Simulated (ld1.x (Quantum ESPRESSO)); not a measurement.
Pseudopotential generation for curium: ultrasoft, PW91, fully relativistic.

ld1.x (Quantum ESPRESSO) 7.5 was run on this input:

```
&input
   title='Cm', zed=96., rel=2, dft='PW91', iswitch=3,
   config='[Rn] 5f7 6d1 7s2 7p0', rel_dist='average',
   nld=5, rlderiv=3.80, eminld=-6.0, emaxld=5.0, deld=0.02
 /
 &inputp
   pseudotype=3, tm=.true., lloc=-1, rcloc=1.90,
   nlcc=.true.,
   which_augfun='PSQ', rmatch_augfun_nc=.true.,
   file_pseudopw='Cm.UPF', file_wfcaegen='ae.wfc', file_wfcncgen='nc.wfc', file_beta='beta', file_chi='chi', file_wfcusgen='us.wfc'
 /
6
6S  1  0   2.00   0.00  1.70  2.05  0.0
7S  2  0   2.00   0.00  1.70  2.05  0.0
6P  2  1   6.00   0.00  2.40  3.00  0.0
7P  3  1   0.00   0.00  2.40  3.00  0.0
6D  3  2   1.00   0.00  2.55  3.50  0.0
6D  3  2   0.00   0.90  2.55  3.50  0.0
 &test
   configts(1)='6s2 6p6 6d1 7s2 7p0'
 /
```

Command:

```bash
ld1.x < Cm.in > Cm.out
```

Resulting log (shortened: banner, matrices, multipoles, cross overlaps and the repeated all-electron block are left out):

```
[... start of the log left out ...]
     Wfc 7S LC norm =  0.99996008 SC norm =  0.00003862 missing  0.00000130

     Wfc 6P LC norm =  0.99971824 SC norm =  0.00028176 missing  0.00000000

     Wfc 6P LC norm =  0.99979522 SC norm =  0.00020473 missing  0.00000005

     Wfc 7P LC norm =  0.99998015 SC norm =  0.00001975 missing  0.00000010

     Wfc 7P LC norm =  0.99998689 SC norm =  0.00001131 missing  0.00000180

     Wfc 6D LC norm =  0.99993118 SC norm =  0.00006881 missing  0.00000001

     Wfc 6D LC norm =  0.99994262 SC norm =  0.00005530 missing  0.00000209
      Wfc-us  6S rcutus= 2.035  Estimated cut-off energy=    13.27 Ry
      Wfc-us  7S rcutus= 2.035  Estimated cut-off energy=    26.13 Ry
      Wfc-us  6P rcutus= 3.036  Estimated cut-off energy=     9.78 Ry
      Wfc-us  6P rcutus= 3.036  Estimated cut-off energy=     9.46 Ry
      Wfc-us  7P rcutus= 3.036  Estimated cut-off energy=     7.47 Ry
      Wfc-us  7P rcutus= 3.036  Estimated cut-off energy=    17.63 Ry
      Wfc-us  6D rcutus= 3.528  Estimated cut-off energy=     9.29 Ry
      Wfc-us  6D rcutus= 3.528  Estimated cut-off energy=     9.22 Ry
      Wfc-us  6D rcutus= 3.528  Estimated cut-off energy=    17.08 Ry
      Wfc-us  6D rcutus= 3.528  Estimated cut-off energy=    16.74 Ry

      Problem with multipole  9  2:  9  2 l3=  4     -0.0000148
      Problem with multipole  9  2: 10  2 l3=  4     -0.0000115

     Q pseudized with Bessel functions
     Expected ecutrho=     117.4410 due to l1=  0   l2=  2

 %%%%%%%%%%%%%%%%%%%%%%%%%%%%%%%%%%%%%%%%%%%%%%%%%%%%%%%%%%%%%%%%%%%%%%%%%%%%%%
     Error in routine chargeps (1):
     negative rho
 %%%%%%%%%%%%%%%%%%%%%%%%%%%%%%%%%%%%%%%%%%%%%%%%%%%%%%%%%%%%%%%%%%%%%%%%%%%%%%

     stopping ...
```

The run stopped because the spherical valence density built from the smooth waves and the augmentation charge turned negative at some radius.

The run took about 0.41 s on one core of a shared server CPU.
